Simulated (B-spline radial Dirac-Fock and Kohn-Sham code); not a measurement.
**X-ray lines that fill the 2p3/2 vacancy in Hs⁶⁺**

System: Hs⁶⁺, [Rn] 5f14 6d2 (predicted ground configuration).

These are calculated numbers from a B-spline atomic structure program; the model is independent-particle radiative and Coulomb Auger rates from relativistic LDA hole-state orbitals, with Dirac-Fock energies.

```csv
line,multipole,energy (eV),rate (s⁻¹),share (%)
Lℓ,E1,15694.1,6.51e+14,5.69
L3-M2,E2,16185.5,8.79e+12,0.0768
L3-M3,E2,18290.1,8.43e+12,0.0736
Lα2,E1,19036.1,8.41e+14,7.34
Lα1,E1,19408.8,7.36e+15,64.3
Lβ6,E1,22357.4,1.69e+14,1.47
L3-N3,E2,23186.7,2.45e+12,0.0214
Lβ15,E1,23548.8,1.79e+14,1.56
Lβ2,E1,23648.7,1.69e+15,14.7
L3-N6,E2,24125.8,4.08e+12,0.0357
L3-N7,E2,24154.0,2.20e+13,0.192
Lβ7,E1,24328.0,4.87e+13,0.425
L3-O4,E1,24744.5,4.17e+13,0.364
Lβ5,E1,24768.3,3.94e+14,3.44
L3-P1,E1,24882.8,1.13e+13,0.0989
L3-O7,E2,24950.5,4.36e+12,0.0381
L3-P5,E1,24998.8,1.16e+13,0.101
```

The listed lines hold 100.0 % of the radiative rate. The radiative width is 7.54 eV in the length form and 7.65 eV in the velocity form; the two differ because the transition energies are not eigenvalue differences of the potential that gave the orbitals.
